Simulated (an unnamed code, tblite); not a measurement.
Spin states of Co(sacsac)3 (C15H21CoS6), formally d⁶, each relaxed with PBE-D4/def2-SVP in the unnamed code. Electronic energies in the gas phase.

The 6-31G sets use Cartesian d functions. The xTB rows come from tblite. B3LYP takes the VWN-RPA correlation. Correlated methods freeze 50 core orbitals; core or outer-core shells of Co are correlated, in sets that lack core-valence functions. The rows differ in basis, and correlated rows in double-zeta sets carry the largest basis error. Single mean-field runs in def2-TZVP are fitted with def2-universal-jkfit.

Singlet geometry:

Cartesian coordinates in Å:
```
Co 0.034 -0.048 0.035
S -2.196 0.201 -0.029
C -3.044 -1.144 -0.631
C -4.542 -0.933 -0.704
C -2.552 -2.386 -1.068
C -1.245 -2.897 -1.133
C -1.083 -4.296 -1.691
S 0.223 -2.163 -0.694
H -5.085 -1.819 -0.317
H -4.859 -0.039 -0.134
H -4.852 -0.791 -1.762
H -3.332 -3.086 -1.417
H -1.776 -5.000 -1.187
H -0.048 -4.668 -1.575
H -1.334 -4.304 -2.774
S 0.102 2.138 0.543
C -0.078 2.488 2.196
C -0.069 3.971 2.506
C -0.243 1.611 3.282
C -0.300 0.207 3.342
C -0.517 -0.411 4.708
S -0.185 -0.932 2.088
H 0.575 4.186 3.384
H 0.285 4.568 1.645
H -1.096 4.310 2.759
H -0.341 2.112 4.261
H 0.212 -0.006 5.439
H -0.421 -1.512 4.680
H -1.533 -0.160 5.082
S 0.003 0.618 -2.109
C 1.536 0.897 -2.787
C 1.485 1.382 -4.221
C 2.808 0.755 -2.207
C 3.203 0.345 -0.922
C 4.690 0.337 -0.632
S 2.248 -0.134 0.398
H 2.239 0.857 -4.843
H 0.484 1.235 -4.668
H 1.720 2.467 -4.262
H 3.646 1.009 -2.880
H 5.236 -0.231 -1.414
H 4.914 -0.108 0.355
H 5.085 1.376 -0.643
```

Triplet geometry:

```tsv
atom	x (Å)	y (Å)	z (Å)
Co1	0.378	0.317	0.435
S2	-1.122	2.144	0.486
C3	-0.717	3.248	-0.745
C4	-1.881	3.994	-1.358
C5	0.575	3.517	-1.234
C6	1.822	3.052	-0.779
C7	3.075	3.673	-1.349
S8	2.110	1.830	0.381
H9	-2.268	3.426	-2.234
H10	-2.718	4.094	-0.640
H11	-1.581	5.001	-1.715
H12	0.626	4.281	-2.029
H13	3.410	3.091	-2.236
H14	3.907	3.647	-0.618
H15	2.905	4.720	-1.670
S16	-1.316	-1.045	0.770
C17	-2.049	-1.665	-0.634
C18	-3.300	-2.477	-0.369
C19	-1.652	-1.507	-1.972
C20	-0.579	-0.793	-2.534
C21	-0.380	-0.904	-4.031
S22	0.564	0.191	-1.751
H23	-3.339	-3.374	-1.020
H24	-3.364	-2.796	0.688
H25	-4.201	-1.866	-0.592
H26	-2.281	-2.043	-2.705
H27	-0.031	-1.925	-4.296
H28	0.368	-0.179	-4.400
H29	-1.337	-0.736	-4.567
S30	0.438	0.600	2.720
C31	0.443	-0.907	3.526
C32	-0.156	-0.872	4.912
C33	0.933	-2.131	3.038
C34	1.687	-2.400	1.881
C35	2.193	-3.808	1.668
S36	2.105	-1.284	0.664
H37	0.298	-1.635	5.575
H38	-0.042	0.128	5.376
H39	-1.248	-1.075	4.851
H40	0.786	-2.993	3.713
H41	2.318	-4.350	2.627
H42	3.155	-3.813	1.119
H43	1.465	-4.378	1.049
```

Run but left out: HF/6-31G, HF/def2-SVP, BHLYP-D4/def2-TZVP, MP2/def2-SVP (triplet: ⟨S²⟩ 2.32 to 3.72, where a pure state has 2.00).

Only these spin states were relaxed. A quintet, which d6 allows, wasn't run and may lie lower.

```csv
level,triplet − singlet (kJ/mol),lowest of these,remarks
GFN1-xTB,142.8,singlet,–
GFN2-xTB,96.7,singlet,–
PBE-D4/def2-TZVP,103.0,singlet,–
r2SCAN-D4/def2-TZVP,96.4,singlet,–
B97M-V/def2-TZVP,100.3,singlet,–
B3LYP-D4/6-31G,41.8,singlet,–
B3LYP-D4/def2-TZVP,89.8,singlet,–
PBE0-D4/def2-TZVP,80.4,singlet,spin-contaminated (⟨S²⟩ 2.13) (triplet)
RPA@PBE/def2-SVP,79.9,singlet,–
```

```
  state  donor atoms  mean metal–ligand distance (Å)  range (Å)  Mulliken spin on the metal (PBE0)
singlet            6                           2.245  2.24–2.25                                  0
triplet            6                           2.289  2.20–2.37                               1.74
```

⟨S²⟩ at PBE0-D4/def2-SVP: singlet 0.00 (pure 0.00).

The xTB methods have no spin-polarisation term.

Timing: runs behind this (inputs of 43 atoms), wall time on 2 threads of AMD EPYC 7R13, plus one NVIDIA H100 GPU: B3LYP-D4/6-31G single point in the unnamed code (2 runs), 5.5 to 10 s each on one NVIDIA H100 GPU, with 2 threads; B3LYP-D4/def2-TZVP single point in the unnamed code (2 runs), 7 to 18 s each on one NVIDIA H100 GPU, with 2 threads; r2SCAN-D4/def2-TZVP single point in the unnamed code (2 runs), 7 to 22 s each on one NVIDIA H100 GPU, with 2 threads; B97M-V/def2-TZVP single point in the unnamed code (2 runs), 11 to 27 s each on one NVIDIA H100 GPU, with 2 threads; PBE-D4/def2-SVP relaxation in the unnamed code (2 runs), 45 s to 5.5 min each on one NVIDIA H100 GPU, with 2 threads. Each time covers all that its run computed. The hosts and some GPUs were shared, and the unnamed code was a development build.
